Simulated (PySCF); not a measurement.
Species: C5H9NO2.
Atom-mapped SMILES: `[O:1]=[N+:2]([O-:3])[CH:4]1[CH2:5][CH2:6][CH2:7][CH2:8]1` (hydrogens: H9 on C4; H10, H11 on C5; H12, H13 on C6; H14, H15 on C7; H16, H17 on C8)

Level: wB97X-D/def2-SVPD in PySCF, non-relativistic, on one gas-phase PBE0-D3(BJ)/def2-SVP geometry that isn't relaxed in the solvent. The solvent is an IEF-PCM continuum (van der Waals radii × 1.2), and excitations are vertical TDDFT with non-equilibrium linear response and a frozen core. Specific hydrogen bonds and non-electrostatic terms are outside this model.

Gas-phase singlets (H = HOMO, L = LUMO):

```json
{"state": "S1", "E (eV)": "4.349", "λ (nm)": "285", "f": "0.000", "leading configurations": "H→L 95%"}
{"state": "S2", "E (eV)": "4.667", "λ (nm)": "266", "f": "0.000", "leading configurations": "H-1→L 94%"}
{"state": "S3", "E (eV)": "7.090", "λ (nm)": "175", "f": "0.158", "leading configurations": "H-2→L 92%"}
{"state": "S4", "E (eV)": "7.586", "λ (nm)": "163", "f": "0.007", "leading configurations": "H-3→L 75%, H-6→L 16%"}
{"state": "S5", "E (eV)": "7.741", "λ (nm)": "160", "f": "0.019", "leading configurations": "H-6→L 71%, H-3→L 17%"}
```

What are the lowest 5 singlets in chloroform (ε = 4.711)?

```tsv
state	E (eV)	λ (nm)	f	leading configurations	change by rank (eV)
S1	4.404	282	0.000	H→L 81%	+0.055
S2	4.678	265	0.000	H-1→L 86%	+0.011
S3	6.948	178	0.177	H-2→L 73%, H-3→L 18%	-0.142
S4	7.153	173	0.043	H-3→L 68%, H-2→L 11%	-0.433
S5	7.318	169	0.017	H-6→L 74%	-0.423
```

Give the list for water (ε = 78.36), n² = 1.78.

| state | E (eV) | λ (nm) | f | leading configurations | change by rank (eV) |
| --- | --- | --- | --- | --- | --- |
| S1 | 4.428 | 280 | 0.000 | H→L 68%, H-2→L 14% | +0.079 |
| S2 | 4.690 | 264 | 0.000 | H-1→L 79% | +0.023 |
| S3 | 6.901 | 180 | 0.065 | H-2→L 67%, H-3→L 9% | -0.189 |
| S4 | 7.054 | 176 | 0.144 | H-3→L 77%, H→L 9% | -0.532 |
| S5 | 7.169 | 173 | 0.012 | H-6→L 66%, H→L 8% | -0.572 |

How do the frontier levels move from gas to water?

```csv
orbital,gas (eV),solvent (eV),change (eV),"Löwdin shares, gas","Löwdin shares, solvent"
LUMO+2,2.76,3.00,+0.24,"H14 10 %, H12 10 %, H9 10 %, C6 9 %","O1 15 %, O3 14 %, H9 10 %, H12 9 %"
LUMO+1,2.13,2.51,+0.38,"C5 11 %, C7 10 %, H10 10 %, C8 10 %","C5 10 %, C8 10 %, O1 9 %, C7 9 %"
LUMO,0.04,-0.17,-0.21,"N2 38 %, O3 28 %, O1 27 %","N2 38 %, O3 28 %, O1 27 %"
HOMO,-10.51,-10.65,-0.14,"O3 47 %, O1 33 %","O1 33 %, O3 20 %, C6 9 %, C7 7 %"
HOMO-1,-10.70,-10.84,-0.14,"O1 35 %, O3 25 %, N2 14 %, C4 10 %","O3 43 %, O1 13 %, N2 12 %, C4 10 %"
HOMO-2,-11.09,-11.21,-0.12,"O3 42 %, O1 41 %, N2 12 %","O1 19 %, C7 17 %, C8 11 %, H15 8 %"
HOMO-3,-11.54,-11.38,+0.16,"C7 21 %, C6 16 %, H15 12 %, C8 9 %","O3 35 %, O1 32 %, N2 10 %, C6 7 %"
```

The HOMO–LUMO gap goes from 10.56 to 10.48 eV. Rows go by rank; for HOMO-3, HOMO-2, HOMO-1, HOMO and LUMO+2 the atom shares or the degeneracy differ between the runs, so the row needn't follow one orbital.

Timing: 3 timed runs behind this (TDDFT wB97X-D/def2-SVPD; inputs of 17 atoms) took 39 to 48 s of wall time each, on one thread of AMD EPYC 7B13. The hosts were shared with other jobs, which can slow a run.
